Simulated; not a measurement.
Task: Es, 99 electrons, occupied as [Rn] 5f11 7s2. Method: scalar-relativistic Kohn-Sham, LDA (Slater exchange, Perdew-Wang correlation), spin-polarised, spherical densities, finite nucleus; open shells are filled with parallel spins first (spin-orbit coupling, left out, can overturn this in heavy ions); Fermi nuclear charge, rms radius 5.85 fm (estimated from 0.836 A^(1/3) + 0.57 fm); hard spherical wall at 2 bohr; computed with a radial shooting solver on a logarithmic mesh with Libxc functionals. Some entries of the table are withheld. Estimate them.

| orbital | occ. | eigenvalue (eV) | r(max) (bohr) |
|---|---|---|---|
| 1s down | 1 | -138794.0 | 0.007072 |
| 1s up | 1 | -138794.0 | 0.007072 |
| 2s up | 1 | -26639.54 | 0.04300 |
| 2s down | 1 | -26639.52 | 0.04300 |
| 2p up | 3 | -21508.02 | 0.03758 |
| 2p down | 3 | -21507.99 | 0.03758 |
| 3s up | 1 | -6815.020 | 0.1224 |
| 3s down | 1 | -6814.610 | 0.1224 |
| 3p up | 3 | -5414.421 | 0.1270 |
| 3p down | 3 | -5413.991 | 0.1270 |
| 3d up | 5 | -4330.497 | 0.1042 |
| 3d down | 5 | -4330.146 | 0.1042 |
| 4s up | 1 | -1744.496 | 0.2715 |
| 4s down | 1 | -1744.192 | 0.2715 |
| 4p up | 3 | -1288.689 | 0.2939 |
| 4p down | 3 | -1288.409 | 0.2939 |
| 4d up | 5 | -876.5288 | 0.2964 |
| 4d down | 5 | -876.2208 | 0.2964 |
| 4f up | 7 | -456.3214 | 0.2537 |
| 4f down | 7 | -455.8922 | 0.2538 |
| 5s up | 1 | -340.5483 | 0.5548 |
| 5s down | 1 | -339.2815 | 0.5544 |
| 5p up | 3 | -196.6538 | 0.6225 |
| 5p down | 3 | -195.0936 | 0.6219 |
| 5d up | 5 | -59.7148 | 0.7008 |
| 5d down | 5 | -57.9587 | 0.7000 |
| 6s up | 1 | 6.9741 | 1.170 |
| 6s down | 1 | 8.5210 | 1.172 |
| 6p up | 3 | 51.7513 | 1.310 |
| 6p down | 3 | 53.1020 | 1.312 |
| 5f up | 7 | 64.6806 | 0.8852 |
| 5f down | 4 | 66.4450 | 0.8852 |
| 6d up | 0 | (1) | 1.426 |
| 6d down | 0 | (2) | 1.427 |
| 6f up | 0 | 189.2764 | 1.528 |
| 6f down | 0 | 190.4449 | 1.529 |
| 7s up | 1 | 194.6597 | 1.603 |
| 7s down | 1 | 195.8591 | 1.604 |
| 7p up | 0 | 254.8961 | 1.643 |
| 7p down | 0 | 256.1092 | 1.643 |

Result: 
(1) 6d up eigenvalue (eV): 109.5822
(2) 6d down eigenvalue (eV): 110.7680

Run time: the run behind this took 0.37 s of wall time on one thread (processor not recorded).
